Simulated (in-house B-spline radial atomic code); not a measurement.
Results of a calculation; reference values are marked as such.
**C6 from the polarisability at imaginary frequency: Rf V (Rf4+)**

TDHF linear response of the closed shell [Rn] 5f14, from an all-electron radial atomic-structure program (B-spline basis); scalar-relativistic (spin-free one-electron X2C), finite nucleus, no spin-orbit coupling; shells from n = 4 respond.

The dispersion coefficient of two like species is C6 = (3/π) ∫ α(iu)² du from 0 to ∞.

```csv
u (hartree),α(iu) (bohr³)
0,4.387
0.335,4.196
0.783,3.582
1.34,2.784
2.24,1.872
3.35,1.243
5.03,0.7604
7.83,0.4109
11.2,0.2376
16.8,0.1238
28,0.05385
55.9,0.01738
```

Question: Fit one oscillator, α(iu) = α(0)/(1 + u²/ω²), through u = 3.35 and estimate C6.

Answer: From α(0)/α(iu) − 1 = 4.387/1.243 − 1 = 2.5294, ω = u/√2.5294 = 2.1064 hartree (57.3 eV). London's formula gives C6 = (3/4) α(0)² ω = 0.75 × 4.387² × 2.1064 = 30.4 hartree·bohr⁶, and the oscillator holds f = α(0) ω² = 19.46 electrons, of a sum of oscillator strengths of 81.3.

Question: How does that compare with the full integral?

Answer: The program's quadrature over all excitations gives C6 = 27.95, so the single oscillator is off by +8.8 %. At the last point the fit gives α = 0.00622 against 0.0174: higher excitations, and deeper shells where there are any, keep the true curve higher at large u.

Run time: the calculation behind this took 13 s of wall time on one thread of Arm Neoverse N1. The host was shared with other jobs, which can slow a run.
